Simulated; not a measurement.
The numbers below are computed, except where a source is named.
Isoelectronic series with 27 electrons, each ion in its NIST ground configuration. Code: a radial shooting solver on a logarithmic mesh with Libxc functionals. Model: scalar-relativistic Kohn-Sham, LDA (Slater exchange, Perdew-Wang correlation), spin-polarised, spherical densities, point nucleus; open shells are filled with parallel spins first (spin-orbit coupling, left out, can overturn this in heavy ions). Total energies (hartree) and mean radii <r> (bohr):

ion	configuration	E (hartree)	3d down	3d up
Pb55+	[Ar] 3d9	-18368.7003	0.1536	0.1535
Bi56+	[Ar] 3d9	-18892.7562	0.1512	0.1512
Po57+	[Ar] 3d9	-19426.1348	0.1490	0.1489
At58+	[Ar] 3d9	-19968.9752	0.1467	0.1467
Rn59+	[Ar] 3d9	-20521.4228	0.1446	0.1445
Fr60+	[Ar] 3d9	-21083.6295	0.1425	0.1424
Ra61+	[Ar] 3d9	-21655.7542	0.1405	0.1404
Ac62+	[Ar] 3d9	-22237.9632	0.1385	0.1384
Th63+	[Ar] 3d9	-22830.4311	0.1366	0.1365
Pa64+	[Ar] 3d9	-23433.3407	0.1347	0.1346
U65+	[Ar] 3d9	-24046.8842	0.1329	0.1328
Np66+	[Ar] 3d9	-24671.2636	0.1311	0.1310
Pu67+	[Ar] 3d9	-25306.6916	0.1293	0.1293
Am68+	[Ar] 3d9	-25953.3921	0.1277	0.1276
Cm69+	[Ar] 3d9	-26611.6016	0.1260	0.1260
Bk70+	[Ar] 3d9	-27281.5697	0.1244	0.1243
Cf71+	[Ar] 3d9	-27963.5607	0.1228	0.1228

Timing: 17 timed runs behind this needed 0.16 s of wall time each, on one thread (processor not recorded).
